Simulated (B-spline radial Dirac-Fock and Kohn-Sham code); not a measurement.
# Internal conversion coefficients of Bk at 18.9 keV

Z = 97 (berkelium), transition energy 18.9 keV. Level of theory: a Dirac-Hartree-Slater potential of the neutral atom with a Latter tail (no hole, which puts coefficients of high multipoles low close above an edge), finite nucleus with surface currents; a B-spline atomic structure program. The K shell is not open to conversion at this energy. Subshells that would emit electrons below 1 keV are left out.

```csv
subshell,electron energy (keV),E2,E3,E4,M1,M4
M1,12.35,184,9760,248000,171,6.82e+07
M2,12.76,6500,1.13e+06,6.11e+07,24.1,1.52e+06
M3,13.92,6570,972000,4.75e+07,0.986,2.56e+09
M4,14.55,109,195000,1.74e+08,0.161,2.18e+07
M5,14.77,63.8,353000,2.07e+08,0.0792,9.27e+08
N1,17.15,56.7,4260,175000,48.0,3.14e+07
N2,17.34,1830,361000,2.55e+07,6.73,892000
N3,17.65,1840,295000,1.74e+07,0.272,8.53e+08
N4,17.95,32.8,62200,6.00e+07,0.0472,8.81e+06
N5,18.00,17.9,114000,7.09e+07,0.0228,3.15e+08
N6,18.39,0.668,236,265000,0.00149,656000
N7,18.40,0.748,126,742000,0.00111,693000
total,,18300,3.74e+06,7.09e+08,270,5.13e+09
```

Task: For a pure E4 transition, what fraction of decays emits a photon?

Result: 1/(1 + α) = 1.41e-09 with the total α = 7.09e+08; the total includes the outer subshells that are not listed.

Values without a named source are computed, but for edge energies of neutral atoms, which are taken from tables.
